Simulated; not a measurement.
Gas-phase electronic energies from the program, PBE0-D4/def2-TZVP geometries. CCSD(T)/CBS adds triple-zeta CCSD(T) − MP2 to the extrapolated MP2 energy (def2 sets, frozen cores). This one scheme is used for every species. DFT in def2-TZVPP. For Mg outer-core shells are correlated without core-valence functions, which leaves a few kJ/mol of doubt a bond. Each species was taken in one conformer, which may not be the lowest.

Consider the ligand exchange at a Mg–S bond: `C[S][Mg][O][SiH3]` + NH₃ → `[NH2][Mg][O][SiH3]` + CH₃SH.

`C[S][Mg][O][SiH3]`:

```xyz
11

C    -0.202    2.740   -1.641
S     1.225    2.346   -0.569
Mg    0.715    0.290    0.267
O     0.304   -1.325    0.917
Si   -0.056   -2.781    1.508
H    -0.308    2.028   -2.458
H    -0.009    3.723   -2.071
H    -1.133    2.794   -1.077
H    -1.337   -2.754    2.275
H    -0.207   -3.788    0.418
H     1.009   -3.273    2.431
```

NH₃:

```xyz
4

N    -0.161    0.219   -0.075
H    -0.144   -0.496   -0.791
H     0.799    0.497    0.090
H    -0.493   -0.219    0.775
```

`[NH2][Mg][O][SiH3]`:

Cartesian coordinates in Å:
```
N 1.431 -0.745 2.545
Mg 0.537 -0.282 0.961
O -0.317 0.162 -0.553
Si -1.077 0.561 -1.915
H 1.690 -0.118 3.291
H 1.742 -1.668 2.808
H -0.702 -0.350 -3.038
H -2.560 0.486 -1.758
H -0.744 1.953 -2.340
```

CH₃SH:

Z-matrix (Å, degrees):
```
C
S 1 1.806
H 1 1.089 2 111.5
H 1 1.089 2 111.5 3 -123.8
H 1 1.090 2 106.2 3 118.1
H 2 1.342 1 97.1 3 61.9
```

Question: Is it downhill or uphill in electronic energy at CCSD(T)/CBS, and by how much? (An estimate is asked.)

Answer: the program gave: Uphill: ΔE = +58.1 kJ/mol.

Question: What do these levels give: LDA (SPW92), PBE-D4, CAM-B3LYP-D4, PBE0, CCSD/def2-TZVPP, MP2/def2-QZVPP? (An estimate is asked.)

Answer: the program gave: LDA (SPW92) 55.2, PBE-D4 60.4, CAM-B3LYP-D4 52.3, PBE0 61.4, CCSD/def2-TZVPP 54.4, MP2/def2-QZVPP 56.9 kJ/mol.

Largest T1 diagnostic among the species: 0.010.

In def2-TZVPP, CCSD(T) changes the Hartree–Fock value by −5.6 kJ/mol (the triples alone add +1.0 kJ/mol) and MP2 changes it by −5.5 kJ/mol. From BLYP to BHLYP (50 % exact exchange), in def2-TZVPP and without D4, ΔE moves by +4.3 kJ/mol.

Wall times of runs on species here (4 to 11 atoms): PBE0-D4/def2-TZVPP single point (4 runs), 0.35 to 6 s each on 2 to 4 threads; B3LYP-D4/def2-TZVPP single point (4 runs), 0.5 to 8.5 s each on 2 to 4 threads; CCSD(T)/def2-QZVPP single point (2 runs), 10 to 14 s each on 2 to 4 threads; PBE0-D4/def2-TZVP vibrational analysis (4 runs), 7.5 s to 2.3 min each on 2 to 4 threads, plus one NVIDIA H100 GPU for one of the runs. They ran on AMD EPYC 7R13 or Intel Xeon 6975P-C (where recorded). Some hosts and some GPUs were shared, and the program was a development build.
